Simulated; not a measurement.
Results of a calculation; reference values are marked as such.
Ni2+, 26 electrons, occupied as [Ne] 3s2 3p5 3d9 (not the ground configuration).

Code: a radial shooting solver on a logarithmic mesh with Libxc functionals. Model: scalar-relativistic Kohn-Sham, r2SCAN, spin-polarised, spherical densities, finite nucleus; open shells are filled with parallel spins first; meta-GGA in the generalised Kohn-Sham scheme; Fermi nuclear charge, rms radius 3.7757 fm.

Energy parts (hartree):
total: -1517.45719
kinetic: 1538.57799
electron-nucleus: -3623.00049
Hartree: 629.82157
exchange-correlation: -62.85625

Orbitals (lengths in bohr, moments of r in powers of bohr; r(90%) holds 90 % of the orbital's charge):
[
 {"orbital": "1s up", "occ.": "1", "eigenvalue (hartree)": "-303.7087", "r(90%)": "0.0966"},
 {"orbital": "1s down", "occ.": "1", "eigenvalue (hartree)": "-303.6791", "r(90%)": "0.0966"},
 {"orbital": "2s up", "occ.": "1", "eigenvalue (hartree)": "-37.25681", "r(90%)": "0.379"},
 {"orbital": "2s down", "occ.": "1", "eigenvalue (hartree)": "-37.21792", "r(90%)": "0.378"},
 {"orbital": "2p up", "occ.": "3", "eigenvalue (hartree)": "-32.11924", "r(90%)": "0.352"},
 {"orbital": "2p down", "occ.": "3", "eigenvalue (hartree)": "-32.07053", "r(90%)": "0.352"},
 {"orbital": "3s up", "occ.": "1", "eigenvalue (hartree)": "-5.04571", "r(90%)": "1.10"},
 {"orbital": "3s down", "occ.": "1", "eigenvalue (hartree)": "-4.90811", "r(90%)": "1.11"},
 {"orbital": "3p up", "occ.": "3", "eigenvalue (hartree)": "-3.53141", "r(90%)": "1.19"},
 {"orbital": "3p down", "occ.": "2", "eigenvalue (hartree)": "-3.39924", "r(90%)": "1.20"},
 {"orbital": "3d up", "occ.": "5", "eigenvalue (hartree)": "-1.12843", "r(90%)": "1.61"},
 {"orbital": "3d down", "occ.": "4", "eigenvalue (hartree)": "-1.02269", "r(90%)": "1.69"},
 {"orbital": "4s up", "occ.": "0", "eigenvalue (hartree)": "-0.77785", "r(90%)": "3.43"},
 {"orbital": "4s down", "occ.": "0", "eigenvalue (hartree)": "-0.76544", "r(90%)": "3.48"},
 {"orbital": "4p up", "occ.": "0", "eigenvalue (hartree)": "-0.52588", "r(90%)": "4.23"},
 {"orbital": "4p down", "occ.": "0", "eigenvalue (hartree)": "-0.52048", "r(90%)": "4.28"}
]

The highest occupied level is 3d down at -27.829 eV. The density falls to 0.001 e/bohr^3 at r = 2.96 bohr. The electron density at the nucleus is 1.976e+04 e/bohr^3 (large components only).

Run on one thread of a shared host, so times are rough (Arm Neoverse V2): 0.16 s of CPU time, 0.16 s wall, 15 iterations on 2198 mesh points.
